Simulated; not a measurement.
Cu(CO)Br (CuCBrO). Charge 0, multiplicity 1. Geometry PBE0-D4/def2-SVP.

```xyz
4

Cu    0.324   -0.522    0.176
C    -0.614    0.949   -0.341
O    -1.188    1.871   -0.651
Br    1.478   -2.297    0.816
```

Task: Estimate the orbital energies around the gap (eV) with LDA (SPW92)/def2-TZVP, BLYP-D4/def2-TZVP, r2SCAN-D4/def2-TZVPD, PBE0-D4/def2-TZVP, PBE0-D4/def2-TZVPD.

Result: 
```
orbital  LDA (SPW92)/def2-TZVP  BLYP-D4/def2-TZVP  r2SCAN-D4/def2-TZVPD  PBE0-D4/def2-TZVP  PBE0-D4/def2-TZVPD
HOMO−13                 -30.28             -30.07                -31.84             -33.93              -33.95
HOMO−12                 -18.45             -18.06                -18.95             -20.17              -20.25
HOMO−11                 -15.40             -15.16                -16.14             -17.83              -17.85
HOMO−10                 -13.18             -12.73                -13.36             -14.91              -14.92
 HOMO−9                 -13.18             -12.73                -13.36             -14.90              -14.92
 HOMO−8                 -12.95             -12.62                -13.28             -14.81              -14.83
 HOMO−7                  -8.72              -8.28                 -8.71             -10.19              -10.21
 HOMO−6                  -8.72              -8.28                 -8.62             -10.19              -10.21
 HOMO−5                  -8.65              -8.23                 -8.62              -9.83               -9.87
 HOMO−4                  -7.97              -7.58                 -7.91              -9.81               -9.83
 HOMO−3                  -7.97              -7.58                 -7.91              -9.81               -9.83
 HOMO−2                  -7.42              -7.03                 -7.33              -8.35               -8.41
 HOMO−1                  -6.62              -6.23                 -6.71              -7.43               -7.50
   HOMO                  -6.62              -6.23                 -6.71              -7.43               -7.50
   LUMO                  -3.77              -3.37                 -3.42              -2.61               -2.69
 LUMO+1                  -3.77              -3.37                 -3.42              -2.61               -2.69
 LUMO+2                  -0.95              -0.72                 -0.48               0.11               -0.11
 LUMO+3                   0.90               0.97                  0.52               1.79                0.33
 LUMO+4                   1.29               1.68                  0.53               2.76                0.70
 LUMO+5                   1.29               1.68                  0.56               2.76                0.70
```

Timing: 5 timed runs behind this (inputs of 4 atoms) needed 0.65 to 3.7 s of wall time each (median 1.9 s), on 4 threads of Arm Neoverse V2. For example: BLYP-D4/def2-TZVP single point, 1.2 s; PBE0-D4/def2-TZVP single point, 1.9 s; PBE0-D4/def2-TZVPD single point, 2.8 s; r2SCAN-D4/def2-TZVPD single point, 3.7 s. Launch command: `dft run in.yaml --threads 4 --pin off --events-out ev --progress --plain --max-ram 3916MiB`. The times give a sense of scale, and aren't a controlled comparison. The hosts were shared, so the times are rough. The program was a development build.
